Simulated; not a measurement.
Born–Oppenheimer molecular dynamics of CH$_{4}$BFSi (8 atoms, charge 0, multiplicity 1). It goes on from the last frame of an earlier run, with new velocities.

Computed with UKS BHLYP-D4/6-31G.

- ensemble: NVE (velocity Verlet)
- time step: 0.5 fs
- steps asked: 166
- starting velocities drawn for: 400 K
- seed: 171882

Frames 0.5 fs apart, positions in Å, forces in eV/Å.

Velocities at 35.0 fs (Å/ps):

```
B -10.42 -2.79 13.91
Si 4.33 -4.48 -2.71
C 3.20 7.58 3.59
F -1.38 3.10 -4.43
H 16.45 -3.78 8.27
H 1.56 -30.63 -56.68
H -24.75 31.89 -1.55
H -14.37 8.45 17.19
```

```xyz
8
Properties=species:S:1:pos:R:3:forces:R:3 time_fs=35.0 energy_less_start_eV=-0.363 T=867
B 0.227 2.086 -0.558 1.53 1.74 -0.32
Si 0.747 0.237 -0.416 1.18 -1.30 -0.90
C 0.052 -1.176 0.373 -0.94 -1.52 0.21
F -1.147 -1.300 1.025 -0.60 0.79 0.52
H -0.539 2.422 0.246 -0.73 0.32 0.13
H 0.879 3.001 -1.178 -1.11 -1.69 0.66
H 1.838 -0.562 -1.119 -0.10 0.81 0.07
H 0.390 -2.217 0.325 0.77 0.84 -0.36
8
Properties=species:S:1:pos:R:3:forces:R:3 time_fs=35.5 energy_less_start_eV=-0.361 T=864
B 0.222 2.085 -0.551 1.81 1.61 -0.70
Si 0.749 0.234 -0.417 0.92 -1.04 -0.75
C 0.054 -1.173 0.375 -1.00 -1.50 0.24
F -1.148 -1.298 1.023 -0.64 0.84 0.54
H -0.531 2.421 0.251 -0.90 0.44 0.32
H 0.878 2.984 -1.205 -1.20 -1.69 0.82
H 1.825 -0.545 -1.120 0.14 0.64 -0.07
H 0.384 -2.212 0.333 0.87 0.71 -0.40
8
Properties=species:S:1:pos:R:3:forces:R:3 time_fs=36.0 energy_less_start_eV=-0.364 T=868
B 0.217 2.084 -0.545 2.01 1.43 -1.01
Si 0.752 0.232 -0.419 0.62 -0.76 -0.58
C 0.055 -1.169 0.377 -1.06 -1.43 0.27
F -1.149 -1.297 1.021 -0.67 0.88 0.56
H -0.526 2.420 0.256 -1.02 0.54 0.47
H 0.875 2.962 -1.231 -1.25 -1.63 0.94
H 1.813 -0.527 -1.121 0.40 0.44 -0.23
H 0.379 -2.205 0.340 0.96 0.53 -0.43
8
Properties=species:S:1:pos:R:3:forces:R:3 time_fs=36.5 energy_less_start_eV=-0.372 T=878
B 0.213 2.083 -0.538 2.11 1.23 -1.22
Si 0.754 0.230 -0.420 0.30 -0.46 -0.37
C 0.056 -1.166 0.379 -1.11 -1.31 0.28
F -1.149 -1.295 1.019 -0.69 0.91 0.57
H -0.523 2.421 0.262 -1.08 0.61 0.57
H 0.869 2.937 -1.254 -1.27 -1.52 1.03
H 1.802 -0.507 -1.122 0.69 0.22 -0.41
H 0.378 -2.197 0.346 1.05 0.32 -0.45
8
Properties=species:S:1:pos:R:3:forces:R:3 time_fs=37.0 energy_less_start_eV=-0.388 T=899
B 0.209 2.083 -0.532 2.10 1.01 -1.32
Si 0.756 0.227 -0.422 -0.05 -0.17 -0.15
C 0.057 -1.163 0.381 -1.14 -1.16 0.28
F -1.150 -1.293 1.017 -0.70 0.92 0.58
H -0.523 2.423 0.270 -1.06 0.65 0.58
H 0.859 2.908 -1.275 -1.24 -1.36 1.08
H 1.792 -0.487 -1.124 0.97 0.01 -0.59
H 0.378 -2.188 0.351 1.11 0.10 -0.46
8
Properties=species:S:1:pos:R:3:forces:R:3 time_fs=37.5 energy_less_start_eV=-0.412 T=930
B 0.206 2.083 -0.526 1.98 0.78 -1.31
Si 0.759 0.225 -0.424 -0.39 0.12 0.07
C 0.058 -1.161 0.383 -1.14 -1.01 0.26
F -1.151 -1.291 1.015 -0.69 0.93 0.59
H -0.526 2.427 0.279 -0.98 0.64 0.52
H 0.847 2.876 -1.293 -1.17 -1.15 1.08
H 1.785 -0.467 -1.128 1.24 -0.19 -0.76
H 0.381 -2.178 0.355 1.15 -0.12 -0.46
8
Properties=species:S:1:pos:R:3:forces:R:3 time_fs=38.0 energy_less_start_eV=-0.443 T=970
B 0.203 2.083 -0.520 1.75 0.54 -1.17
Si 0.761 0.222 -0.425 -0.69 0.36 0.28
C 0.058 -1.159 0.385 -1.12 -0.87 0.23
F -1.153 -1.289 1.013 -0.68 0.92 0.59
H -0.530 2.432 0.289 -0.82 0.60 0.39
H 0.832 2.841 -1.309 -1.07 -0.90 1.02
H 1.781 -0.448 -1.134 1.46 -0.36 -0.90
H 0.388 -2.169 0.358 1.16 -0.30 -0.44
8
Properties=species:S:1:pos:R:3:forces:R:3 time_fs=38.5 energy_less_start_eV=-0.480 T=1017
B 0.201 2.083 -0.515 1.43 0.29 -0.92
Si 0.763 0.220 -0.427 -0.93 0.56 0.46
C 0.058 -1.156 0.387 -1.06 -0.77 0.19
F -1.154 -1.286 1.011 -0.65 0.90 0.58
H -0.537 2.439 0.300 -0.62 0.53 0.20
H 0.814 2.804 -1.322 -0.92 -0.60 0.90
H 1.780 -0.429 -1.141 1.62 -0.48 -1.00
H 0.396 -2.161 0.360 1.14 -0.43 -0.42
8
Properties=species:S:1:pos:R:3:forces:R:3 time_fs=39.0 energy_less_start_eV=-0.518 T=1066
B 0.199 2.084 -0.509 1.04 0.02 -0.58
Si 0.766 0.217 -0.428 -1.09 0.70 0.58
C 0.058 -1.154 0.389 -0.97 -0.74 0.14
F -1.155 -1.284 1.010 -0.61 0.87 0.57
H -0.545 2.447 0.311 -0.38 0.45 -0.01
H 0.794 2.765 -1.333 -0.73 -0.26 0.71
H 1.783 -0.411 -1.152 1.68 -0.54 -1.03
H 0.408 -2.154 0.361 1.07 -0.49 -0.38
8
Properties=species:S:1:pos:R:3:forces:R:3 time_fs=39.5 energy_less_start_eV=-0.554 T=1111
B 0.197 2.084 -0.504 0.60 -0.26 -0.17
Si 0.768 0.215 -0.429 -1.15 0.77 0.64
C 0.058 -1.153 0.391 -0.83 -0.76 0.08
F -1.157 -1.282 1.008 -0.56 0.83 0.55
H -0.554 2.457 0.323 -0.14 0.35 -0.23
H 0.772 2.726 -1.343 -0.51 0.11 0.45
H 1.790 -0.395 -1.164 1.64 -0.54 -1.00
H 0.422 -2.148 0.361 0.95 -0.48 -0.33
8
Properties=species:S:1:pos:R:3:forces:R:3 time_fs=40.0 energy_less_start_eV=-0.580 T=1145
B 0.195 2.084 -0.499 0.15 -0.54 0.29
Si 0.770 0.213 -0.431 -1.11 0.79 0.64
C 0.058 -1.151 0.394 -0.65 -0.86 0.01
F -1.158 -1.279 1.006 -0.51 0.78 0.54
H -0.564 2.467 0.334 0.09 0.24 -0.44
H 0.749 2.687 -1.351 -0.27 0.48 0.13
H 1.801 -0.380 -1.179 1.50 -0.49 -0.89
H 0.438 -2.143 0.360 0.80 -0.40 -0.28
8
Properties=species:S:1:pos:R:3:forces:R:3 time_fs=40.5 energy_less_start_eV=-0.592 T=1161
B 0.194 2.084 -0.494 -0.28 -0.82 0.76
Si 0.772 0.210 -0.432 -0.99 0.76 0.58
C 0.057 -1.149 0.396 -0.43 -1.00 -0.06
F -1.160 -1.276 1.005 -0.45 0.72 0.52
H -0.573 2.477 0.344 0.31 0.15 -0.63
H 0.726 2.649 -1.359 -0.03 0.85 -0.22
H 1.816 -0.366 -1.196 1.27 -0.40 -0.72
H 0.457 -2.139 0.359 0.60 -0.26 -0.22
```

Of the whole run (83 fs, mean temperature of the second half 778 K): The conserved energy stayed within 0.33 meV per atom of its start (net change -0.081 meV per atom), so the integration is sound. The system heated up, since it started high on the potential surface and ran downhill. A run of 0.083 ps of so small a system gives no equilibrium averages. Limits of this set-up: no polarisation functions.

Time of the run: 4.4 min on 1 thread of Intel(R) Xeon(R) 6975P-C (Granite Rapids), with other jobs on the host, peak memory 0.16 GiB.
